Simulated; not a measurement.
Input:

Input:
```yaml
crystal:
  periodic: [false, false, false]
  atoms:
    - {symbol: Nb, position_ang: [0.15583820, -0.19013872, -0.48868737]}
    - {symbol: O, position_ang: [-1.22341540, -1.04353666, 0.07785285]}
    - {symbol: O, position_ang: [-0.28332399, 1.46729630, -0.59653982]}
    - {symbol: F, position_ang: [1.34647476, -0.24161178, 0.97903917]}
basis:
  gaussian:
    orbitals: def2-TZVP
hamiltonian:
  xc: b3lyp
  dispersion: d3bj
relax: {f_tol: 0.002, max_steps: 150}
```

Q: What final total energy does it print?

A: -307.54872 Eh (B3LYP-D3(BJ)/def2-TZVP). The basis has 133 functions.
